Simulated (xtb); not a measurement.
xtb input (GFN2-xTB):

```bash
xtb mol.xyz --gfn 2 --sp --chrg 0 --uhf 1
```
mol.xyz:
```
4

Mo     0.02119759    -0.04119140    -0.12523581
O     -1.34009021    -1.01307945     0.08900324
O     -0.42953417     1.51621963    -0.58878839
F      1.47407737    -0.25500918     1.02868722
```

Output:

```
           -------------------------------------------------
          |                Calculation Setup                |
           -------------------------------------------------

           -------------------------------------------------
          |                 G F N 2 - x T B                 |
           -------------------------------------------------

        Reference                      10.1021/acs.jctc.8b01176
      * Hamiltonian:
        H0-scaling (s, p, d)           1.850000    2.230000    2.230000
        zeta-weighting                 0.500000
      * Dispersion:
        s8                             2.700000
        a1                             0.520000
        a2                             5.000000
        s9                             5.000000
      * Repulsion:
        kExp                           1.500000    1.000000
        rExp                           1.000000
      * Coulomb:
        alpha                          2.000000
        third order                    shell-resolved
        anisotropic                    true
        a3                             3.000000
        a5                             4.000000
        cn-shift                       1.200000
        cn-exp                         4.000000
        max-rad                        5.000000

          ...................................................
          :                      SETUP                      :
          :.................................................:
          :  # basis functions                  22          :
          :  # atomic orbitals                  21          :
          :  # shells                            9          :
          :  # electrons                        25          :
          :  max. iterations                   250          :
          :  Hamiltonian                  GFN2-xTB          :
          :  restarted?                      false          :
          :  GBSA solvation                  false          :
          :  PC potential                    false          :
          :  electronic temp.          300.0000000     K    :
          :  accuracy                    1.0000000          :
          :  -> integral cutoff          0.2500000E+02      :
          :  -> integral neglect         0.1000000E-07      :
          :  -> SCF convergence          0.1000000E-05 Eh   :
          :  -> wf. convergence          0.1000000E-03 e    :
          :  Broyden damping             0.4000000          :
          :  net charge                          0          :
          :  unpaired electrons                  1          :
          ...................................................

 iter      E             dE          RMSdq      gap      omega  full diag
   1    -14.0594735 -0.140595E+02  0.228E+01    1.90       0.0  T
   2    -14.0947303 -0.352568E-01  0.260E+01    0.12       1.0  T
   3    -14.8220193 -0.727289E+00  0.167E+01    1.26       1.0  T
   4    -14.8922608 -0.702415E-01  0.113E+01    1.41       1.0  T
   5    -14.9156872 -0.234264E-01  0.102E+01    1.50       1.0  T
   6    -14.9895658 -0.738786E-01  0.269E+00    2.09       1.0  T
   7    -14.6085034  0.381062E+00  0.260E+01    2.06       1.0  T
   8    -14.5938234  0.146800E-01  0.273E+01    2.05       1.0  T
   9    -14.9409061 -0.347083E+00  0.918E+00    1.49       1.0  T
  10    -14.9795003 -0.385942E-01  0.667E+00    1.72       1.0  T
  11    -14.9830363 -0.353605E-02  0.549E+00    1.79       1.0  T
  12    -14.9888016 -0.576525E-02  0.268E+00    1.93       1.0  T
  13    -14.9895560 -0.754404E-03  0.207E+00    1.96       1.0  T
  14    -14.9901774 -0.621373E-03  0.142E+00    1.98       1.0  T
  15    -14.9905208 -0.343420E-03  0.826E-01    2.01       1.0  T
  16    -14.9906736 -0.152850E-03  0.316E-01    2.03       1.0  T
  17    -14.9906941 -0.204598E-04  0.136E-01    2.04       1.0  T
  18    -14.9906983 -0.416232E-05  0.400E-02    2.04       1.2  T
  19    -14.9906986 -0.338291E-06  0.566E-03    2.04       8.8  T
  20    -14.9906986  0.347512E-08  0.457E-03    2.04      10.9  T
  21    -14.9906986 -0.395615E-08  0.314E-03    2.04      15.9  T
  22    -14.9906986 -0.344142E-08  0.546E-04    2.04      91.7  T
  23    -14.9906986 -0.150242E-09  0.302E-05    2.04    1653.9  T

   *** convergence criteria satisfied after 23 iterations ***

         #    Occupation            Energy/Eh            Energy/eV
      -------------------------------------------------------------
         1        2.0000           -0.8775309             -23.8788
       ...           ...                  ...                  ...
         7        2.0000           -0.5308638             -14.4455
         8        2.0000           -0.5202574             -14.1569
         9        2.0000           -0.5136084             -13.9760
        10        2.0000           -0.5066230             -13.7859
        11        2.0000           -0.4992823             -13.5862
        12        2.0000           -0.4813531             -13.0983
        13        1.0000           -0.4503314             -12.2541 (HOMO)
        14                         -0.3753514             -10.2138 (LUMO)
        15                         -0.3258036              -8.8656
        16                         -0.2477140              -6.7406
        17                         -0.2124945              -5.7823
        18                         -0.1799476              -4.8966
       ...                                ...                  ...
        21                          0.2050085               5.5786
      -------------------------------------------------------------
                  HL-Gap            0.0749800 Eh            2.0403 eV
             Fermi-level           -0.4393418 Eh          -11.9551 eV

 SCC (total)                   0 d,  0 h,  0 min,  0.008 sec
 SCC setup                      ...        0 min,  0.000 sec (  1.926%)
 Dispersion                     ...        0 min,  0.000 sec (  0.525%)
 classical contributions        ...        0 min,  0.000 sec (  0.332%)
 integral evaluation            ...        0 min,  0.001 sec ( 13.729%)
 iterations                     ...        0 min,  0.006 sec ( 68.036%)
 molecular gradient             ...        0 min,  0.001 sec ( 13.365%)
 printout                       ...        0 min,  0.000 sec (  1.819%)

         :::::::::::::::::::::::::::::::::::::::::::::::::::::
         ::                     SUMMARY                     ::
         :::::::::::::::::::::::::::::::::::::::::::::::::::::
         :: total energy             -14.952866633846 Eh    ::
         :: gradient norm              0.069649252108 Eh/a0 ::
         :: HOMO-LUMO gap              2.040310229988 eV    ::
         ::.................................................::
         :: SCC energy               -14.990698458120 Eh    ::
         :: -> isotropic ES            0.111228556287 Eh    ::
         :: -> anisotropic ES          0.003180672068 Eh    ::
         :: -> anisotropic XC          0.003382795403 Eh    ::
         :: -> dispersion             -0.002063866755 Eh    ::
         :: repulsion energy           0.037831824275 Eh    ::
         :: add. restraining           0.000000000000 Eh    ::
         :: total charge               0.000000000000 e     ::
         :::::::::::::::::::::::::::::::::::::::::::::::::::::

           -------------------------------------------------
          |                Property Printout                |
           -------------------------------------------------

    * Orbital Energies and Occupations

         #    Occupation            Energy/Eh            Energy/eV
      -------------------------------------------------------------
         1        2.0000           -0.8775309             -23.8788
         2        2.0000           -0.7131983             -19.4071
Note: The following floating-point exceptions are signalling: IEEE_UNDERFLOW_FLAG IEEE_DENORMAL
normal termination of xtb
         3        2.0000           -0.6980819             -18.9958
         4        2.0000           -0.5710863             -15.5400
         5        2.0000           -0.5677749             -15.4499
         6        2.0000           -0.5665776             -15.4174
         7        2.0000           -0.5308638             -14.4455
         8        2.0000           -0.5202574             -14.1569
         9        2.0000           -0.5136084             -13.9760
        10        2.0000           -0.5066230             -13.7859
        11        2.0000           -0.4992823             -13.5862
        12        2.0000           -0.4813531             -13.0983
        13        1.0000           -0.4503314             -12.2541 (HOMO)
        14                         -0.3753514             -10.2138 (LUMO)
        15                         -0.3258036              -8.8656
        16                         -0.2477140              -6.7406
        17                         -0.2124945              -5.7823
        18                         -0.1799476              -4.8966
        19                          0.0092728               0.2523
        20                          0.2033269               5.5328
        21                          0.2050085               5.5786
      -------------------------------------------------------------
                  HL-Gap            0.0749800 Eh            2.0403 eV
             Fermi-level           -0.4393418 Eh          -11.9551 eV

     #   Z          covCN         q      C6AA      α(0)
     1  42 Mo       2.343     1.113   335.998    44.102
     2   8 O        0.804    -0.419    22.080     6.299
     3   8 O        0.804    -0.419    22.080     6.299
     4   9 F        0.734    -0.276    12.058     4.101

 Mol. C6AA /au·bohr⁶  :        920.112338
 Mol. C8AA /au·bohr⁸  :      61657.194394
 Mol. α(0) /au        :         60.800246

Wiberg/Mayer (AO) data.
largest (>0.10) Wiberg bond orders for each atom

 ---------------------------------------------------------------------------
     #   Z sym  total        # sym  WBO       # sym  WBO       # sym  WBO
 ---------------------------------------------------------------------------
     1  42 Mo   5.712 --     2 O    2.274     3 O    2.274     4 F    1.163
     2   8 O    2.435 --     1 Mo   2.274     3 O    0.106
     3   8 O    2.435 --     1 Mo   2.274     2 O    0.106
     4   9 F    1.271 --     1 Mo   1.163
 ---------------------------------------------------------------------------

Topologies differ in total number of bonds
Writing topology from bond orders to xtbtopo.mol

molecular dipole:
                 x           y           z       tot (Debye)
 q only:        0.675      -0.352      -0.405
   full:        1.517      -0.601      -0.205       4.181
molecular quadrupole (traceless):
                xx          xy          yy          xz          yz          zz
 q only:       -1.831      -1.033      -1.722      -2.558       2.622       3.553
  q+dip:       -1.632      -1.126      -1.526      -2.869       2.582       3.158
   full:       -1.658      -1.209      -1.768      -2.803       2.713       3.427

           -------------------------------------------------
          | TOTAL ENERGY              -14.952866633846 Eh   |
          | GRADIENT NORM               0.069649252108 Eh/α |
          | HOMO-LUMO GAP               2.040310229988 eV   |
           -------------------------------------------------

------------------------------------------------------------------------
------------------------------------------------------------------------
 total:
 SCF:
```
